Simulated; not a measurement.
Reaction (ligand exchange at a Zr–O bond): `C#[C][Zr]([OH])([F])[Cl]` + HCl → `C#[C][Zr]([F])([Cl])[Cl]` + H₂O

Isolated molecules relaxed with PBE0-D4/def2-TZVP; ΔE leaves out vibrations. CCSD(T)/CBS is the MP2 limit (def2-TZVPP, def2-QZVPP) plus CCSD(T) − MP2 in def2-TZVPP, frozen cores. This one scheme is used for every species. Functionals use def2-TZVPP. HSE06 is defined as in plane-wave codes. Elements past krypton have def2 core potentials. For Zr outer-core shells are correlated without core-valence functions, which leaves a few kJ/mol of doubt a bond. Each species was taken in one conformer, which may not be the lowest.

| level | ΔE (eV) |
| --- | --- |
| BLYP-D4 | -0.21 |
| r2SCAN-D4 | -0.26 |
| revPBE | -0.25 |
| HSE06 | -0.26 |
| HF/def2-TZVPP | -0.21 |
| CCSD(T)/def2-TZVPP | -0.20 |
| SCS-MP2/def2-QZVPP | -0.22 |
| HF/CBS(def2) | -0.21 |

(1) What does CCSD(T)/CBS give? (Estimate.)

Largest T1 diagnostic among the species: 0.017.

## Answers

(1) The calculation gave: -0.24 eV. The listed levels differ from it by 0.03, -0.02, -0.01, -0.02, 0.03, 0.04, 0.02, 0.03 eV.

At CCSD(T), def2-SVP lies +0.20 eV from the extrapolated value and def2-TZVPP +0.04 eV. Leaving LDA and LC-ωPBE aside and taking each functional with its dispersion term where it has one, the values, not all of them listed here, spread over 0.14 eV, from HSE06-D4 to CAM-B3LYP-D4. LDA lies +0.06 eV from PBE without D4.

CCSD(T)/CBS has its own doubt, a few kJ/mol and more with outer-core shells, so smaller differences from it don't rank the levels.

Wall-clock times of runs on species here (2 to 8 atoms): CCSD(T)/def2-QZVPP single point (2 runs), 0.95 to 1.4 s each on 2 threads; B3LYP-D4/def2-TZVPP single point (4 runs), 0.25 to 7 s each on 2 to 4 threads; CCSD(T)/def2-SVP single point (4 runs), 0.1 to 15 s each on 2 to 4 threads; CCSD(T)/def2-TZVPP single point (4 runs), 0.25 s to 5.8 min each on 2 to 4 threads. The processor was Arm Neoverse V1 (where recorded). Some hosts were shared, and the program was a development build.
